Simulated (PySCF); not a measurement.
In(SMe2)Cl3, C2H6Cl3InS.
Cartesian coordinates in Å at the PBE0-D3(BJ)/def2-SVP level; atoms count from 1:
```xyz
13
C2H6Cl3InS angstrom
In     0.6556    0.7205   -1.8174
S      0.3872    0.6174    0.7989
C      0.8740   -1.1060    1.0405
C     -1.4177    0.5088    0.8265
H      0.3689   -1.7444    0.3016
H      0.6385   -1.4122    2.0682
H      1.9603   -1.1446    0.8802
H     -1.7573   -0.2508    0.1078
H     -1.7552    0.2786    1.8456
H     -1.7888    1.4970    0.5212
Cl     2.9725    0.5303   -2.0985
Cl    -0.5244    2.7052   -2.2151
Cl    -0.5830   -1.2519   -2.2375
```

The calculation used PySCF 2.14.0, PBE0-D3(BJ)/def2-SVP geometry optimisation, gas phase, def2 core potentials past Kr.

(1) Which atoms are bound to In1, and at what distances?

(2) List the angles at In1.

(3) Describe the arrangement about In1 in numbers.

(4) What are the other bond lengths?

(5) Give some angles away from the centre.

(6) What are the rotational constants (commonest isotopes, rigid rotor)?

Answers

(1) 4 atoms: Cl11 2.342 Å, Cl12 2.343 Å, Cl13 2.367 Å, S2 2.632 Å. The nearest atom not counted as bound is H8, at 3.24 Å.

(2) 
```json
{"angle": "Cl11–In1–Cl12", "degrees": "123.1", "distance of the outer atoms (Å)": "4.12"}
{"angle": "Cl11–In1–Cl13", "degrees": "115.4", "distance of the outer atoms (Å)": "3.98"}
{"angle": "Cl12–In1–Cl13", "degrees": "114.3", "distance of the outer atoms (Å)": "3.96"}
{"angle": "S2–In1–Cl11", "degrees": "102.5", "distance of the outer atoms (Å)": "3.88"}
{"angle": "S2–In1–Cl12", "degrees": "98.7", "distance of the outer atoms (Å)": "3.78"}
{"angle": "S2–In1–Cl13", "degrees": "95.2", "distance of the outer atoms (Å)": "3.70"}
```

(3) Angles from 95.2° to 123.1°; τ4 = (360° − α − β)/141° = 0.86 with α and β the two widest (0 for a square, 1 for a tetrahedron). The In–Cl distances aren't all alike: 2.342 to 2.367 Å.

(4) S2–C3, S2–C4 1.808 Å; C3–H5 and 5 like bonds 1.099 Å.

(5) In1–S2–C3 98.2°, C3–S2–C4 102.1°.

(6) A = 821.1, B = 692.7, C = 603.9 MHz: an asymmetric top.

Point group: near Cs, missed by 0.24 Å at most; the miss may be what the optimiser left on a soft mode. Charge 0, singlet. Not checked by PBE0-D3(BJ)/def2-SVP frequencies.

On one thread of an Intel Xeon 6975P-C, no GPU (shared host), this took 2.0 min wall and 0.69 GiB of memory at its peak. That covers the optimisation of the geometry.
